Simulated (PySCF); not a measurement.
Compound: SnMe(NCO)3, C₄H₃N₃O₃Sn.
Structure used (PBE0-D3(BJ)/def2-SVP), in Å, numbered top down from 1:
```xyz
14
C4H3N3O3Sn angstrom
Sn     0.0475    0.0024    0.4083
C      0.0384   -0.1101    2.5079
H     -0.9998   -0.1712    2.8582
H      0.5217    0.7887    2.9115
H      0.5934   -1.0057    2.8152
N      1.9067    0.2411   -0.3090
C      2.6868    0.2399   -1.2276
O      3.4872    0.2513   -2.0765
N     -1.0439    1.5471   -0.2766
C     -1.5645    2.0675   -1.2329
O     -2.0908    2.6153   -2.1183
N     -0.6887   -1.6566   -0.4587
C     -1.2053   -2.1577   -1.4268
O     -1.7082   -2.6958   -2.3316
```

Theory: PBE0-D3(BJ)/def2-SVP geometry optimisation, gas phase, def2 core potentials past Kr in PySCF.

Problem. Which atoms are bound to Sn1, and at what distances?

Solution. 4 atoms: N6 2.007 Å, N12 2.011 Å, N9 2.012 Å, C2 2.103 Å. The nearest atom not counted as bound is H5, at 2.67 Å (others tie with it).

Problem. List the angles at Sn1.

Solution. 
```tsv
angle	degrees	distance of the outer atoms (Å)
C2–Sn1–N12	112.6	3.42
C2–Sn1–N9	112.3	3.42
C2–Sn1–N6	111.5	3.40
N6–Sn1–N9	106.8	3.23
N9–Sn1–N12	106.7	3.23
N6–Sn1–N12	106.4	3.22
```

Problem. What is the shape at Sn1?

Solution. Tetrahedral: angles from 106.4° to 112.6°; τ4 = (360° − α − β)/141° = 0.96 with α and β the two widest (0 for a square, 1 for a tetrahedron).

Problem. What are the other bond lengths?

Solution. N6–C7, N9–C10, N12–C13 1.206 Å; C7–O8, C10–O11, C13–O14 1.167 Å. (A selection.)

Problem. Give some angles away from the centre.

Solution. Sn1–N6–C7 150.7°, N6–C7–O8 177.0°, Sn1–N9–C10 146.6°.

Point group: near Cs, missed by 0.20 Å at most; the miss may be what the optimiser left on a soft mode. Charge 0, singlet. Stationary, but not proved a minimum.

Time: 13 min of wall time; peak memory 0.79 GiB. Hardware: one thread, AMD EPYC (x86_64), on a shared host. That covers the optimisation of the geometry.

One conformer stands for the species.
